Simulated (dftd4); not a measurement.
H₈NSi₃, charge +1, singlet, at a GFN2-xTB geometry (a state made from the parent by changing its charge); dftd4 with D4 for wb97x.

The dftd4 input:
```
$ dftd4 mol.xyz --func wb97x --charge 1 --json dftd4.json --noedisp --property

# file mol.xyz
12

Si    -1.55075313     0.89716388    -0.06912409
N     -0.10998865     0.06363220    -0.00490269
Si     0.01475963    -1.74910214    -0.26822658
Si     1.50349821     0.87073790     0.33590221
H     -2.77609335     0.16803312    -0.33254431
H     -1.54522544     2.33199805     0.13992357
H      0.78229816    -1.87956521    -1.50035757
H     -1.37520083    -2.18525342    -0.38689204
H      0.69207057    -2.24524977     0.92246084
H      1.91513349     0.31900846     1.62059431
H      1.18338014     2.29622827     0.37834173
H      2.34849174     0.48618017    -0.78692921
```

Question: Predict the main parts of the log of this dftd4 run.

Answer: 
```
                    ____  _____ _____     ____  _  _
      -------------|  _ \|  ___|_   _|---|  _ \| || |------------
     |             | | | | |_    | | ___ | | | | || |_           |
     |             | |_| |  _|   | ||___|| |_| |__   _|          |
     |             |____/|_|     |_|     |____/   |_|            |
     |             ===================================           |
     |            E. Caldeweyher, S. Ehlert & S. Grimme          |
     |          Mulliken Center for Theoretical Chemistry        |
     |                    University of Bonn                     |
      -----------------------------------------------------------

Rational (Becke-Johnson) damping: wb97x-D4-ATM
---------------------
  s6         1.0000
  s8         0.5093
  s9         1.0000
  a1         0.0662
  a2         5.4487
 alp        16.0000
--------------------

Atomic data, radii in Ångström:
------------------------------------------------------
   Z          R(cov)      r4/r2   hardness         EN
------------------------------------------------------
  14 Si       1.3867     2.5839     0.3054     1.9000
   7 N        0.9467     1.4350     0.5044     3.0400
   1 H        0.4267     1.0622     0.4726     2.2000
------------------------------------------------------

Atomic reference systems (in atomic units):
----------------------------------------------------------------------------
   Z        #      CN     q+Z       C6(AA)   #      CN     q+Z       C6(AA)
----------------------------------------------------------------------------
  14 Si     1  0.0000 14.0000     321.4498   2  0.8915 14.0165     270.4983
            3  1.8234 13.9936     236.2774   4  2.8003 13.9692     228.3542
            5  3.6668 13.9341     158.2713
   7 N      1  0.0000  7.0000      25.3714   2  0.8583  6.6470      32.5496
            3  1.8399  6.6987      28.5877   4  2.5804  6.1757      42.3910
            5  0.9809  7.0000      18.1534
   1 H      1  0.0000  1.0000       7.6362   2  0.8942  1.0000       3.0374
----------------------------------------------------------------------------

Atomic properties (in atomic units):
----------------------------------------------------------------------------
     #    Z              CN          q      C6(AA)        C8(AA)   alpha(0)
----------------------------------------------------------------------------
     1   14 Si       2.8994     0.2246    211.4812    15126.5412    31.0965
     2    7 N        2.4470    -0.4069     28.8501      636.4570     8.0371
     3   14 Si       3.8119     0.1213    150.8839    10792.2220    22.6809
     4   14 Si       3.8119     0.1213    150.8839    10792.2220    22.6809
     5    1 H        0.9216     0.1115      1.6840       20.3568     2.0295
     6    1 H        0.9216     0.1115      1.6840       20.3568     2.0295
     7    1 H        0.9198     0.1204      1.6108       19.4721     1.9849
     8    1 H        0.9188     0.1189      1.6231       19.6205     1.9925
     9    1 H        0.9200     0.1191      1.6215       19.6012     1.9915
    10    1 H        0.9198     0.1204      1.6108       19.4721     1.9849
    11    1 H        0.9188     0.1189      1.6231       19.6205     1.9925
    12    1 H        0.9200     0.1191      1.6215       19.6012     1.9915
----------------------------------------------------------------------------

Molecular properties (in atomic units):
----------------------------------------
 molecular C6                2955.3629
 molecular C8              151860.5903
----------------------------------------

Dispersion energy:      -2.8878981179429E-02 Eh

[Info] JSON dump of results written to 'dftd4.json'
```
